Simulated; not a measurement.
Consider the ligand exchange at the Si–N bond: `BN([SiH2]C)[SiH](C)C` + `[NH2][AlH2]` → `C[SiH](C)[NH][AlH2]` + `BN[SiH2]C`.

Calculated with an electronic-structure code (gas phase, PBE0-D4/def2-TZVP geometries, no zero-point term in ΔE). CCSD(T)/CBS is the MP2 limit (def2-TZVPP, def2-QZVPP) plus CCSD(T) − MP2 in def2-TZVPP, frozen cores. This one scheme is used for every species. DFT in def2-TZVPP. B3LYP here is the variant with VWN-RPA as its local correlation; programs differ in this. One conformer a species, not always the lowest.

`BN([SiH2]C)[SiH](C)C`:

Cartesian coordinates in Å:
```
B 1.271 -1.910 -0.279
N 0.408 -0.840 0.017
Si -1.235 -0.956 -0.594
C -1.304 -0.619 -2.423
Si 0.950 0.570 0.923
C 0.127 0.616 2.596
C 0.560 2.119 -0.046
H 0.852 -2.851 -0.902
H 2.415 -1.892 0.080
H -1.779 -2.303 -0.288
H -2.052 0.057 0.134
H -0.695 -1.343 -2.969
H -2.331 -0.690 -2.792
H -0.928 0.382 -2.648
H 2.421 0.433 1.084
H -0.959 0.692 2.502
H 0.357 -0.288 3.166
H 0.476 1.477 3.173
H 1.045 2.102 -1.025
H 0.918 3.003 0.490
H -0.516 2.238 -0.198
```

`[NH2][AlH2]`:

Z-matrix (Å, degrees):
```
N
Al 1 1.766
H 1 1.007 2 124.9
H 1 1.007 2 124.9 3 180.0
H 2 1.583 1 117.9 3 -180.0
H 2 1.583 1 117.9 3 0.0
```

`C[SiH](C)[NH][AlH2]`:

```xyz
15

C     1.713    1.083   -0.138
Si    0.055    0.343    0.313
C    -1.304    1.538   -0.158
N    -0.172   -1.207   -0.431
Al   -0.445   -2.798    0.316
H     1.787    1.249   -1.217
H     1.860    2.047    0.356
H     2.531    0.422    0.158
H     0.006    0.090    1.782
H    -1.311    1.718   -1.237
H    -1.167    2.504    0.338
H    -2.284    1.148    0.124
H    -0.147   -1.195   -1.444
H    -0.621   -4.041   -0.653
H    -0.501   -2.901    1.893
```

`BN[SiH2]C`:

```xyz
12

B     0.896    1.142   -1.658
N     0.980    0.531   -0.404
Si    0.073   -0.861    0.146
C    -1.239   -0.386    1.382
H     1.567    2.107   -1.896
H     0.147    0.689   -2.476
H     1.623    0.943    0.258
H     1.022   -1.815    0.785
H    -0.529   -1.482   -1.058
H    -1.779   -1.272    1.727
H    -0.799    0.101    2.257
H    -1.960    0.303    0.936
```

| level | ΔE (kcal/mol) | difference from CCSD(T)/CBS |
| --- | --- | --- |
| ωB97X-V | -1.6 | -0.3 |
| ωB97M-V | -1.3 | 0.0 |
| B2PLYP | -3.1 | -1.8 |
| PBE | -3.4 | -2.1 |
| r2SCAN | -2.5 | -1.2 |
| B3LYP | -4.4 | -3.1 |
| MP2/def2-TZVPP | -1.1 | 0.2 |
| CCSD(T)/def2-TZVPP | -1.5 | -0.2 |
| HF/CBS(def2) | -4.7 | -3.4 |
| MP2/CBS(def2) | -0.8 | 0.5 |
| CCSD(T)/CBS | -1.3 | 0 |

Largest T1 diagnostic among the species: 0.012.

In def2-TZVPP, CCSD(T) changes the Hartree–Fock value by +3.2 kcal/mol (the triples alone add +0.5 kcal/mol) and MP2 changes it by +3.7 kcal/mol. The D4 term adds +3.1 kcal/mol with B3LYP and +1.8 kcal/mol with PBE0; it sums over pairs of atoms, weighted by their polarisabilities, and B3LYP, whose exchange is more repulsive, gets the larger term.

CCSD(T)/CBS has its own doubt, a few kJ/mol and more with outer-core shells, so smaller differences from it don't rank the levels.

Wall-clock times of runs on species here (6 to 21 atoms): PBE0-D4/def2-TZVPP single point (4 runs), 1.5 to 9 s each on 2 to 4 threads, plus one NVIDIA H100 GPU for one of the runs; wB97X-V/def2-TZVPP single point (4 runs), 4 to 11 s each on 2 to 4 threads, plus one NVIDIA H100 GPU for one of the runs; wB97M-V/def2-TZVPP single point (4 runs), 7.6 to 15 s each on 2 to 4 threads, plus one NVIDIA H100 GPU for one of the runs; MP2/def2-QZVPP single point (2 runs), 12 to 30 s each on 4 threads, plus one NVIDIA H100 GPU for one of the runs; PBE0-D4/def2-TZVP relaxation (4 runs), 10 to 52 s each on 2 to 4 threads, plus one NVIDIA H100 GPU for one of the runs; PBE0-D4/def2-TZVP vibrational analysis (2 runs), 46 s to 3.8 min each on 2 threads. They ran on AMD EPYC 7B13 or AMD EPYC 7R13 (where recorded). Some hosts and some GPUs were shared, and the program was a development build.
